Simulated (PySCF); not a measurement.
**Broadened absorption spectrum of C4H3F5O**

Species: C4H3F5O.
Atom-mapped SMILES: `[F:1][CH:2]([F:3])[O:4]/[CH:5]=[CH:6]/[C:7]([F:8])([F:9])[F:10]` (hydrogens: H11 on C2; H12 on C5; H13 on C6)

Level of theory: TDDFT PBE0/def2-SVPD, vertical, gas phase, core orbitals frozen in the response (PySCF). The structure is a single GFN2-xTB conformer in the gas phase; no vibrational or solvent corrections. Torsions of this conformer, `[F:1][CH:2]([F:3])[O:4]/[CH:5]=[CH:6]/[C:7]([F:8])([F:9])[F:10]`: F1–C2–O4–C5 175°, C2–O4–C5–C6 6°, C5–C6–C7–F8 120°.

Each state is given a Gaussian of 0.5 eV full width at half maximum, with ε(max) = 2.175×10⁸ f / Δν̃ (Δν̃ the width in cm⁻¹). The width is an assumption, not a result. The curve ends short of the highest state used, and states not computed would add to its high-energy end.

(E (eV), ε (L mol⁻¹ cm⁻¹)): (6.45, 37), (6.50, 82), (6.55, 174), (6.60, 348), (6.65, 659), (6.70, 1181), (6.75, 2000), (6.80, 3206), (6.85, 4861), (6.90, 6972), (6.95, 9462), (7.00, 12148), (7.05, 14755), (7.10, 16956), (7.15, 18436), (7.20, 18968), (7.25, 18470), (7.30, 17031), (7.35, 14887), (7.40, 12364), (7.45, 9804), (7.50, 7497), (7.55, 5635), (7.60, 4299), (7.65, 3470), (7.70, 3058), (7.74, 2942), (7.79, 2950), (7.84, 3008), (7.89, 3022), (7.94, 2932), (7.99, 2722), (8.04, 2407), (8.09, 2025), (8.14, 1623), (8.19, 1243), (8.24, 918), (8.29, 663), (8.34, 480), (8.39, 359), (8.44, 289), (8.49, 253), (8.54, 243), (8.59, 250)

Problem. Where are the band maxima, and which computed states make them?

Solution. 172 nm (7.20 eV), ε about 19000, made up of S1 (100%); 157 nm (7.87 eV), ε about 3000, made up of S2 (89%) (hardly more than a shoulder) (ε in L mol⁻¹ cm⁻¹; maxima over ε = 5, shares over 10%). At its high-energy end, 8.59 eV, the curve is still rising (ε about 250, from S4, S5 and S7). The states used: S1 7.20 eV (f 0.351); S2 7.89 eV (f 0.050); S3 8.01 eV (f 0.0050); S4 8.54 eV (f 0.0026); S5 8.58 eV (f 0.0005); S6 9.01 eV (f 0.0019); S7 9.13 eV (f 0.021); S8 9.19 eV (f 0.0059).

Problem. What would ε be at 7.20 eV, the highest of these maxima, with half the width (0.25 eV)?

Solution. About 37900 L mol⁻¹ cm⁻¹ against 19000, a factor of about 2.00; a lone state at its own centre would give exactly 2.

Problem. Coming from long wavelengths, where does ε first pass 100 L mol⁻¹ cm⁻¹?

Solution. At about 190 nm (6.51 eV), 0.69 eV below S1.

Problem. Does any computed singlet lie in the visible range?

Solution. No computed singlet lies in the visible range (380 to 750 nm); the lowest, at 172 nm, stands 3.94 eV above its violet end (3.26 eV).

The TDDFT PBE0/def2-SVPD run behind this (13 atoms in its input) took 1.8 min on one thread of Arm Neoverse N1, with a peak memory of 0.97 GiB. The host was shared with other jobs, which can slow a run.
